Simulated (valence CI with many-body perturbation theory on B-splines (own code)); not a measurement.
Og⁸⁵⁺: electric-dipole lines

Calculated by relativistic CI+MBPT: five valence electrons over a frozen Dirac-Fock core [Ar] 3d10, a basis of 11 s, 11 p, 10 d, 8 f, 5 g, 2 h functions for each j, with the one-electron correlation potential Σ1, the two-electron term Σ2, the three-electron term Σ3, Breit, model QED; selected CI, second order for the rest, scaled by the run's own slope (own B-spline code, finite nucleus).

No measured spectrum was set against this ion. As an estimate, large intervals hold to a few tenths of a per cent, small ones and those within an open d or f shell to about a per cent. Among the levels kept, up to 2300 cm⁻¹ of a level comes from second order outside the variational space, and about a tenth of that is noise between levels of different J, which matters for small intervals. The start configuration was taken from a lighter ion of the sequence.

Lines 1 to 50 of 600 in falling wavelength, among levels below 2788.2 eV, chosen from the strongest by gf and those to the six lowest levels. Wavelengths and rates use the calculated energies. Electric multipoles are in the length gauge, E1 and E2 with the static RPA response of the core. Weak lines are less certain than strong ones. Lines between different terms over intervals too small for the method are left out, as are lines whose strength nearly cancels. The highest levels of a list are the least certain.

Levels are named by their leading jj configuration (3d3/2^4 stands for four electrons in 3d with j = 3/2), which in mixed levels can hold well under half, so a name can repeat and another be missing. Letters in brackets count levels of one name in rising energy.

```tsv
λ vac (Å)	Upper	Lower	A (s⁻¹)	S (a.u.) with core polarisation	S without
111.6	(4s^2 4p1/2^2 5p1/2) J=1/2	(4s^2 4p1/2^2 5s) J=1/2	4.69e+10	6.44e-02	6.54e-02
68.95	(4s 4p1/2^2 4d3/2 4f5/2) J=7/2 [a]	(4s^2 4p1/2 4d3/2 4f5/2) J=7/2 [b]	7.57e+09	9.79e-03	1.03e-02
68.09	(4s 4p1/2^2 4p3/2 4d3/2) J=5/2 [a]	(4s^2 4p1/2 4p3/2 4d3/2) J=3/2 [b]	1.13e+10	1.06e-02	1.11e-02
66.21	(4s 4p1/2^2 4d3/2^2) J=5/2	(4s^2 4p1/2 4d3/2^2) J=3/2	2.81e+10	2.41e-02	2.53e-02
64.81	(4s 4p1/2^2 4d3/2 4f5/2) J=9/2	(4s^2 4p1/2 4d3/2 4f5/2) J=7/2 [b]	3.19e+10	4.28e-02	4.49e-02
64.65	(4s 4p1/2^2 4d3/2 4f5/2) J=5/2 [b]	(4s^2 4p1/2 4d3/2 4f5/2) J=5/2 [b]	1.54e+10	1.23e-02	1.29e-02
64.26	(4s 4p1/2^2 4d3/2 4d5/2) J=7/2 [a]	(4s^2 4p1/2 4p3/2 4f5/2) J=5/2 [b]	9.16e+09	9.60e-03	1.01e-02
62.95	(4s 4p1/2^2 4p3/2 4d3/2) J=7/2	(4s^2 4p1/2 4p3/2 4d3/2) J=5/2 [b]	2.96e+10	2.92e-02	3.06e-02
62.67	(4s 4p1/2^2 4d3/2 4f5/2) J=7/2 [b]	(4s^2 4p1/2 4d3/2 4f5/2) J=5/2 [b]	3.76e+10	3.65e-02	3.83e-02
61.93	(4s 4p1/2^2 4p3/2 4f5/2) J=7/2 [a]	(4s^2 4p1/2 4d3/2 4d5/2) J=5/2 [b]	1.46e+10	1.37e-02	1.44e-02
61.78	(4s 4p1/2^2 4d3/2 4d5/2) J=9/2	(4s^2 4p1/2 4p3/2 4f5/2) J=7/2 [b]	3.20e+10	3.73e-02	3.91e-02
60.26	(4s 4p1/2^2 4d3/2 4f5/2) J=3/2 [b]	(4s^2 4p1/2 4d3/2 4f5/2) J=3/2 [b]	3.53e+10	1.53e-02	1.60e-02
60.17	(4s 4p1/2^2 4p3/2 4f5/2) J=9/2	(4s^2 4p1/2 4d3/2 4d5/2) J=7/2 [b]	4.20e+10	4.52e-02	4.74e-02
59.98	(4s 4p1/2^2 4d3/2 4f5/2) J=1/2	(4s^2 4p1/2 4d3/2 4f5/2) J=3/2 [b]	6.12e+10	1.30e-02	1.37e-02
59.08	(4s 4p1/2^2 4d3/2^2) J=1/2	(4s^2 4p1/2 4d3/2^2) J=1/2	8.21e+10	1.67e-02	1.75e-02
59.00	(4s 4p1/2^2 4p3/2 4d3/2) J=3/2 [b]	(4s^2 4p1/2 4p3/2 4d3/2) J=3/2 [b]	2.63e+10	1.07e-02	1.12e-02
58.69	(4s 4p1/2^2 4p3/2 4d5/2) J=9/2	(4s^2 4p1/2 4p3/2 4d5/2) J=9/2	3.15e+10	3.15e-02	3.30e-02
58.67	(4s 4p1/2^2 4p3/2 4d5/2) J=7/2 [a]	(4s^2 4p1/2 4p3/2 4d5/2) J=7/2 [b]	1.83e+10	1.46e-02	1.53e-02
58.48	(4s 4p1/2^2 4d3/2 4d5/2) J=7/2 [b]	(4s^2 4p1/2 4p3/2 4f5/2) J=7/2 [b]	2.06e+10	1.63e-02	1.71e-02
58.09	(4s 4p1/2^2 4p3/2 4f7/2) J=11/2	(4s^2 4p1/2 4p3/2 4f7/2) J=11/2	3.52e+10	4.08e-02	4.28e-02
57.78	(4s 4p1/2^2 4d3/2 4f5/2) J=5/2 [a]	(4s^2 4p1/2 4d3/2 4f5/2) J=3/2 [a]	3.83e+10	2.19e-02	2.30e-02
57.75	(4s 4p1/2^2 4d3/2 4d5/2) J=5/2 [b]	(4s^2 4p1/2 4p3/2 4f5/2) J=5/2 [b]	1.45e+10	8.26e-03	8.67e-03
57.59	(4s 4p1/2^2 4d5/2^2) J=9/2	(4s^2 4p1/2 4d5/2^2) J=9/2	3.65e+10	3.44e-02	3.61e-02
57.54	(4s 4p1/2^2 4p3/2 4d5/2) J=7/2 [a]	(4s^2 4p1/2 4p3/2 4d5/2) J=5/2 [b]	2.53e+10	1.90e-02	2.00e-02
57.53	(4s 4p1/2^2 4p3/2 4f5/2) J=3/2 [a]	(4s^2 4p1/2 4p3/2 4f5/2) J=5/2 [b]	2.32e+10	8.72e-03	9.14e-03
57.20	(4s 4p1/2^2 4p3/2^2) J=5/2	(4s^2 4p1/2 4p3/2^2) J=5/2	3.62e+10	2.01e-02	2.11e-02
57.17	(4s 4p1/2^2 4d3/2 4f5/2) J=9/2	(4s^2 4p1/2 4d3/2 4f5/2) J=7/2 [a]	1.26e+10	1.17e-02	1.22e-02
57.16	(4s 4p1/2^2 4p3/2 4f7/2) J=7/2 [a]	(4s^2 4p1/2 4p3/2 4f7/2) J=9/2 [b]	1.31e+10	9.62e-03	1.01e-02
57.11	(4s 4p1/2^2 4p3/2 4f7/2) J=9/2 [a]	(4s^2 4p1/2 4p3/2 4f7/2) J=9/2 [b]	2.92e+10	2.68e-02	2.81e-02
56.91	(4s 4p1/2^2 4d3/2 4d5/2) J=5/2 [a]	(4s^2 4p1/2 4d3/2 4d5/2) J=3/2 [a]	1.67e+10	9.09e-03	9.54e-03
56.68	(4s 4p1/2^2 4p3/2 4f7/2) J=9/2 [a]	(4s^2 4p1/2 4p3/2 4f7/2) J=7/2 [b]	2.68e+10	2.41e-02	2.52e-02
56.58	(4s 4p1/2^2 4d5/2^2) J=9/2	(4s^2 4p1/2 4d5/2^2) J=7/2	5.81e+10	5.19e-02	5.45e-02
56.13	(4s 4p1/2^2 4d3/2^2) J=3/2	(4s^2 4p1/2 4d3/2^2) J=5/2	7.40e+10	2.58e-02	2.71e-02
56.10	(4s 4p1/2^2 4d3/2 4f5/2) J=3/2 [b]	(4s^2 4p1/2 4d3/2 4f5/2) J=1/2	5.22e+10	1.82e-02	1.91e-02
56.10	(4s 4p1/2^2 4p3/2 4d3/2) J=5/2 [b]	(4s^2 4p1/2 4p3/2 4d3/2) J=5/2 [b]	2.67e+10	1.40e-02	1.46e-02
56.09	(4s 4p1/2^2 4p3/2 4f7/2) J=11/2	(4s^2 4p1/2 4p3/2 4f7/2) J=9/2 [a]	6.77e+10	7.08e-02	7.41e-02
56.04	(4s 4p1/2^2 4d3/2 4d5/2) J=7/2 [a]	(4s^2 4p1/2 4d3/2 4d5/2) J=5/2 [a]	2.32e+10	1.61e-02	1.69e-02
56.03	(4s 4p1/2^2 4d3/2 4d5/2) J=3/2 [a]	(4s^2 4p1/2 4d3/2 4d5/2) J=1/2	2.74e+10	9.51e-03	9.98e-03
56.01	(4s 4p1/2^2 4d5/2^2) J=5/2	(4s^2 4p1/2 4d5/2^2) J=5/2	4.73e+10	2.46e-02	2.58e-02
55.96	(4s 4p1/2^2 4d3/2 4f5/2) J=3/2 [a]	(4s^2 4p1/2 4d3/2 4f5/2) J=5/2 [a]	7.83e+10	2.71e-02	2.84e-02
55.95	(4s 4p1/2^2 4d3/2 4d5/2) J=7/2 [a]	(4s^2 4p1/2 4d3/2 4d5/2) J=9/2	1.66e+10	1.15e-02	1.20e-02
55.94	(4s 4p1/2^2 4p3/2 4d5/2) J=9/2	(4s^2 4p1/2 4p3/2 4d5/2) J=7/2 [a]	5.53e+10	4.78e-02	5.02e-02
55.67	(4s 4p1/2^2 4p3/2 4d5/2) J=7/2 [b]	(4s^2 4p1/2 4p3/2 4d5/2) J=7/2 [b]	1.73e+10	1.18e-02	1.24e-02
55.66	(4s 4p1/2^2 4p3/2 4d5/2) J=5/2 [a]	(4s^2 4p1/2 4p3/2 4d5/2) J=5/2 [a]	4.40e+10	2.25e-02	2.36e-02
55.66	(4s 4p1/2^2 4p3/2 4f7/2) J=7/2 [a]	(4s^2 4p1/2 4p3/2 4f7/2) J=5/2 [a]	5.24e+10	3.57e-02	3.74e-02
55.60	(4s 4p1/2^2 4p3/2 4f5/2) J=9/2	(4s^2 4p1/2 4p3/2 4f5/2) J=9/2	4.29e+10	3.64e-02	3.82e-02
55.44	(4s 4p1/2^2 4d5/2^2) J=5/2	(4s^2 4p1/2 4d5/2^2) J=3/2	5.53e+10	2.79e-02	2.93e-02
55.42	(4s 4p1/2^2 4p3/2 4d3/2) J=3/2 [a]	(4s^2 4p1/2 4p3/2 4d3/2) J=3/2 [a]	3.41e+10	1.14e-02	1.20e-02
55.38	(4s 4p1/2^2 4p3/2 4f5/2) J=5/2 [b]	(4s^2 4p1/2 4d3/2 4d5/2) J=5/2 [b]	2.19e+10	1.10e-02	1.15e-02
55.34	(4s 4p1/2^2 4p3/2 4f7/2) J=7/2 [a]	(4s^2 4p1/2 4p3/2 4f7/2) J=7/2 [a]	2.96e+10	1.98e-02	2.08e-02
```

A run of the calculation behind this took 4.3 min of wall time on one thread of Arm Neoverse V1. The host was shared with other jobs, which can slow a run.
